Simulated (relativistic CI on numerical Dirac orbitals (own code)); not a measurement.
Computed by Dirac-Coulomb-Breit CI, orbitals from a KLI potential per configuration, model QED (radiative potential, 1s self-energy scaled to tabulated hydrogen-like ionisation energies), unscaled Slater integrals (own radial code, finite nucleus).

The strongest absorption lines from the ground level of an ion, among the configurations computed and to levels below about 528 eV (vacuum wavelength in Å, gf): 26.793 (0.64), 26.844 (0.4), 26.937 (6.2), 27.043 (3.5), 27.103 (1.3), 27.359 (5.7), 32.838 (0.52), 33.815 (0.37).

Question: Which ion is it?
A. Md LXI
B. Sg LXVI
C. Cm LVI
D. Pa LI

Answer: A. Md LXI has 41 electrons and the ground level 4s²4p⁶4d⁵ ²D5/2; the strongest line goes to 4s²4p⁶4d⁴4f ²F°5/2. The pattern of lines fixes the number of electrons, and along that sequence the line energies rise steadily with the charge (about as its square where n changes within one kind of shell, about linearly where n is kept but much faster in heavy ions where fine structure, which grows about as Z⁴, sets the gap, and irregularly where shells cross), which fixes Z. Configurations outside the model, such as inner-shell arrays, can give stronger lines. At this charge energies of transitions that change n are usually good to better than 1 %, and those within a shell (Δn = 0) to a few per cent.

LS names give the leading component of a level, which can be under half, so a name can repeat, a term be missing and a line seem to break the LS rules.

Cost: the calculation behind this took 1.8 s on one thread of Arm Neoverse N1. The host was shared, so the time is rough.
